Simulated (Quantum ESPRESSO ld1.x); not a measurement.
Results of a calculation; reference values are marked as such.
The oxygen ion O2+, configuration [He] 2s1 2p2 3s1 (not the ground configuration). Level of theory: scalar-relativistic Kohn-Sham, LDA (Slater exchange, Perdew-Wang correlation), spin-polarised, spherical densities, point nucleus; open shells are filled with parallel spins first (ld1.x of Quantum ESPRESSO 7.5).

X-ray form factor f0, the Fourier transform of the density (f0(0) = 6):

| sin(theta)/lambda (1/angstrom) | f0 (electrons) |
|---|---|
| 0.05 | 5.783 |
| 0.1 | 5.259 |
| 0.15 | 4.672 |
| 0.2 | 4.172 |
| 0.25 | 3.772 |
| 0.3 | 3.432 |
| 0.4 | 2.836 |
| 0.5 | 2.349 |
| 0.6 | 1.996 |
| 0.8 | 1.594 |
| 1 | 1.378 |
| 1.25 | 1.172 |
| 1.5 | 0.982 |
| 2 | 0.660 |

Run time: the calculation behind this took 0.94 s on one thread (processor not recorded).
